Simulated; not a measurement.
Program: an electronic-structure code. Geometries: PBE0-D4/def2-TZVP. ΔE: electronic, gas phase. CBS: MP2 limit from def2 TZ/QZ plus the TZ coupled-cluster correction, frozen cores. This one scheme is used for every species. DFT in def2-TZVPP. One conformer a species, not always the lowest.

Reaction (formal hydrolysis of the Al–C bond): `[OH][AlH][CH]=S` + H₂O → `[OH][AlH][OH]` + `C=S`

```tsv
level	ΔE (kJ/mol)	difference from CCSD(T)/CBS
r2SCAN-D4	-131.2	-4.7
PBE0-D4	-122.3	4.2
r2SCAN0-D4	-130.9	-4.4
r2SCAN0	-132.1	-5.6
CAM-B3LYP	-140.1	-13.6
HF/def2-SVP	-137.9	-11.4
HF/def2-TZVPP	-143.7	-17.2
SCS-MP2/def2-TZVPP	-134.6	-8.1
CCSD(T)/def2-TZVPP	-129.5	-3.0
HF/def2-QZVPP	-144.2	-17.7
CCSD(T)/CBS	-126.5	0
```

(1) What do rigid-rotor, harmonic-oscillator terms from PBE0-D4/def2-TZVP frequencies (298.15 K, 1 bar) make of the CCSD(T)/CBS value? (An estimate is asked.)

Largest T1 diagnostic among the species: 0.016.

Results:

(1) Computed: ΔZPE = +1.5 kJ/mol, ΔH = -127.4 kJ/mol, ΔS = -4 J/(mol·K), ΔG = -126.4 kJ/mol.

From BLYP to BHLYP (50 % exact exchange), in def2-TZVPP and without D4, ΔE moves by −3.7 kJ/mol. The D4 term adds +6.1 kJ/mol with B3LYP and +3.3 kJ/mol with PBE0; it sums over pairs of atoms, weighted by their polarisabilities, and B3LYP, whose exchange is more repulsive, gets the larger term. At CCSD(T), def2-SVP lies −5.0 kJ/mol from the extrapolated value and def2-TZVPP −3.0 kJ/mol.

B3LYP here is the variant with VWN-RPA as its local correlation; programs differ in this.

CCSD(T)/CBS has its own doubt, a few kJ/mol and more with outer-core shells, so smaller differences from it don't rank the levels.

Wall times of runs on species here (3 to 7 atoms): CCSD(T)/def2-SVP single point (4 runs), 0.15 to 2.2 s each; r2SCAN-D4/def2-TZVPP single point (4 runs), 0.45 to 5.5 s each; PBE0-D4/def2-TZVP relaxation (4 runs), 0.8 to 27 s each; CCSD(T)/def2-QZVPP single point (3 runs), 1.4 to 23 s each. They ran on 2 to 4 threads of Arm Neoverse V1 or Intel Xeon 6975P-C (where recorded). Some hosts were shared with other jobs. The program was a development build.
